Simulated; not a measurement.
The numbers below are computed, except where a source is named.
Polarisability of the ruthenium ion Ru8+, [Kr], at imaginary frequency. Code: a radial shooting solver on a logarithmic mesh with Libxc functionals. Model: non-relativistic Kohn-Sham, LDA (Slater exchange, VWN5 correlation), spin-polarised, spherical densities, point nucleus; relativity is left out, which matters for an element this heavy. Response by self-consistent Sternheimer equations with the Hartree and adiabatic LDA kernel.

w (hartree)  alpha1(iw) (bohr^3)  alpha2(iw) (bohr^5)
0.00266                    1.210                1.375
0.0143                     1.210                1.375
0.0360                     1.210                1.375
0.0697                     1.209                1.375
0.118                      1.207                1.373
0.186                      1.202                1.371
0.280                      1.192                1.366
0.413                      1.172                1.356
0.605                      1.132                1.334
0.892                      1.053                1.290
1.35                      0.9069                1.196
2.12                      0.6711                1.007
3.59                      0.3860               0.6798
6.94                      0.1615               0.2982
17.5                     0.04583              0.06476

Static values: alpha1 = 1.210 bohr^3 (0.1793 angstrom^3; uncoupled 1.937), alpha2 = 1.375 bohr^5, alpha3 = 3.083 bohr^7. C6 = 2.696, C8 = 18.24, triple-dipole C9 = 2.364 atomic units. One-pole (London) frequency 4 C6 / (3 alpha1^2) = 2.455 hartree, against 6.185 for minus the highest occupied eigenvalue. The dipole shielding factor is 0.818, as the force sum rule N/Z = 0.818 demands.

Run time: the calculation behind this took 0.79 s (wall time) on one thread (processor not recorded).
